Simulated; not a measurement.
AlH6N (SMILES N.[AlH3]) moved off its minimum; all values from the program, cores frozen in correlated methods.
(charge 0, multiplicity 1)
```xyz
8

Al    -0.66978    -0.14685     0.50789
H     -0.17298    -0.67870     1.68345
H     -1.02336     1.32075     0.81134
H     -1.60774    -1.01372    -0.43813
N      1.02297     0.22590    -0.90132
H      0.82252     0.68677    -1.60695
H      1.41786    -0.76632    -1.01176
H      1.70261     0.72809    -0.38868
```

**Question.** Give the forces (eV/Å), the total energy and the dipole at CCSD(T)/cc-pV(T+d)Z.

**Answer.** 
```tsv
atom	Fx	Fy	Fz
Al1	-1.301	1.526	-3.590
H2	1.941	-2.031	3.301
H3	-0.306	0.963	-0.172
H4	0.042	-0.088	-0.159
N5	2.119	-8.110	9.511
H6	-2.486	4.845	-9.010
H7	-0.843	2.279	-0.592
H8	0.834	0.615	0.711
```
Energy -300.2344 hartree, dipole 5.37 D.
